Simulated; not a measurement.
Db I, 105 electrons, occupied as [Rn] 5f14 6d(up 1.875, down 1.125) 7s2 (fractional occupations, a model configuration).

All-electron calculation, scalar-relativistic Kohn-Sham, SCAN, spin-polarised, spherical densities, finite nucleus; meta-GGA in the generalised Kohn-Sham scheme; Fermi nuclear charge, rms radius 5.96 fm (estimated from 0.836 A^(1/3) + 0.57 fm). Program: a radial shooting solver on a logarithmic mesh with Libxc functionals.

Energy parts (Ry):
total: -78908.1423
kinetic: 99325.4832
electron-nucleus: -205731.1023
Hartree: 28706.6635
exchange-correlation: -1209.1868

Orbitals (lengths in bohr, moments of r in powers of bohr):
orbital   occ.  eigenvalue (Ry)   <1/r>      <r>
1s up        1        -11891.21   159.7  0.01105
1s down      1        -11891.21   159.7  0.01105
2s up        1        -2349.971   37.76  0.04632
2s down      1        -2349.970   37.76  0.04632
2p up        3        -1841.370   28.73  0.04520
2p down      3        -1841.369   28.73  0.04520
3s up        1        -618.9953   13.67   0.1202
3s down      1        -618.9952   13.67   0.1202
3p up        3        -481.4489   11.20   0.1278
3p down      3        -481.4487   11.20   0.1278
3d up        5        -385.8239   10.19   0.1174
3d down      5        -385.8235   10.19   0.1174
4s up        1        -170.4259   5.985   0.2571
4s down      1        -170.4250   5.985   0.2571
4p up        3        -125.6862   5.045   0.2832
4p down      3        -125.6856   5.045   0.2832
4d up        5        -89.07021   4.534   0.2926
4d down      5        -89.06940   4.534   0.2926
4f up        7        -53.36483   4.185   0.2807
4f down      7        -53.36401   4.185   0.2807
5s up        1        -40.87994   2.790   0.5164
5s down      1        -40.87709   2.790   0.5164
5p up        3        -26.37568   2.343   0.5889
5p down      3        -26.37375   2.343   0.5889
5d up        5        -13.47837   1.986   0.6730
5d down      5        -13.47687   1.986   0.6729
5f up        7         -1.71495   1.466   0.8996
5f down      7         -1.70931   1.468   0.8979
6s up        1         -6.08824   1.196    1.119
6s down      1         -6.07889   1.197    1.119
6p up        3         -2.71890  0.9023    1.432
6p down      3         -2.70027  0.9049    1.428
6d up    1.875         -0.23938  0.5243    2.482
6d down  1.125         -0.20439  0.5213    2.516
7s up        1         -0.51005  0.4140    3.060
7s down      1         -0.47135  0.4065    3.118

The highest occupied level is 6d down at -2.781 eV. Summed over all electrons, <r^2> = 85.86 bohr^2, which gives a Langevin (diamagnetic) susceptibility term of -68 x 10^-6 cm^3/mol.

The calculation behind this needed 0.36 s of wall time on one thread (processor not recorded).
